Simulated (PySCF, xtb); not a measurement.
Ga(Cp) (C₅H₅Ga), SMILES [Ga+].c1cc[cH-]c1 (of its parts, which are bonded in the computed structure), neutral, multiplicity 1.

Harmonic wavenumbers (cm⁻¹) from xtb 6.7.1 with GFN2-xTB at its own minimum, in rising order: 173, 173, 200, 525, 525, 755, 755, 767, 782, 782, 810, 810, 1034, 1034, 1073, 1074, 1182, 1212, 1395, 1395, 1428, 1428, 3062, 3063, 3077, 3077, 3088.

Task: What does ωB97X-D3(BJ)/def2-SVP (PySCF) give at its own minimum? (An estimate is asked for; the answer gives what the named calculation found.)

Result: 172, 172, 427, 603, 603, 814, 814, 814, 851, 851, 921, 921, 1033, 1033, 1072, 1072, 1165, 1285, 1427, 1427, 1492, 1492, 3246, 3246, 3262, 3262, 3274. Paired by order, the mean absolute difference is 79 cm⁻¹ and the zero-point energies are 49.6 and 52.5 kcal/mol.
